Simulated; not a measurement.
AuC2NO⁺, that is Au(CO)(CN) with one electron fewer, relaxed as a doublet with UKS PBE-D4/def2-SVP, starting from the PBE-D4/def2-SVP geometry of the neutral singlet. Force threshold 0.02 eV/Å.

In the def2 sets Au takes a core potential; there is no spin–orbit coupling.

Start:

```tsv
atom	x (Å)	y (Å)	z (Å)
Au1	-0.0008	-0.0011	0.0241
C2	-0.0823	-0.0761	1.9613
O3	-0.1307	-0.1198	3.1044
C4	0.0824	0.0759	-1.9573
N5	0.1315	0.1211	-3.1326
```

| step | energy (eV) | largest force component (eV/Å) | SCF passes |
| --- | --- | --- | --- |
| 1 | -9284.5096 | 2.833 | 83 |
| 2 | -9284.5708 | 0.667 | 63 |
| 3 | -9284.5836 | 0.092 | 64 |
| 4 | -9284.5839 | 0.011 | 65 |
| 5 | -9284.5839 | 0.002 | 61 |
| 6 | -9284.5839 | 0.004 | 55 |
| 7 | -9284.5839 | 0.006 | 54 |
| 8 | -9284.5839 | 0.008 | 54 |
| 9 | -9284.5839 | 0.011 | 54 |
| 10 | -9284.5839 | 0.016 | 57 |
| 11 | -9284.5839 | 0.021 | 59 |
| 12 | -9284.5840 | 0.090 | 78 |
| 13 | -9284.5843 | 0.174 | 68 |
| 14 | -9284.5851 | 0.279 | 79 |
| 15 | -9284.5861 | 0.194 | 75 |
| 16 (rejected) | -9284.4198 | 4.145 | 69 |
| 17 | -9284.5882 | 0.245 | 71 |
| 18 (rejected) | -9284.5834 | 0.961 | 79 |
| 19 | -9284.5907 | 0.201 | 83 |
| 20 | -9284.5910 | 0.066 | 72 |
| 21 | -9284.5910 | 0.032 | 72 |
| 22 | -9284.5910 | 0.002 | 49 |

Force components are those of the run's own axes.

End:

| atom | x (Å) | y (Å) | z (Å) |
| --- | --- | --- | --- |
| Au1 | 0.0567 | 0.0735 | -0.0134 |
| C2 | -0.0853 | -0.0789 | 2.0140 |
| O3 | -0.1698 | -0.1703 | 3.1385 |
| C4 | 0.1409 | 0.1508 | -1.9837 |
| N5 | 0.0576 | 0.0249 | -3.1554 |

By distances, no bond broke or formed. The bond that changes most is Au1–C2, from 1.94 to 2.04 Å (atoms count from 1).

The force fell under the threshold at step 4, but the optimiser went on and released 0.007 eV more. No frequencies were taken in this run, so the end may be a saddle point.

Run time 45 s (4 threads of AMD EPYC 7B13 on a shared host).
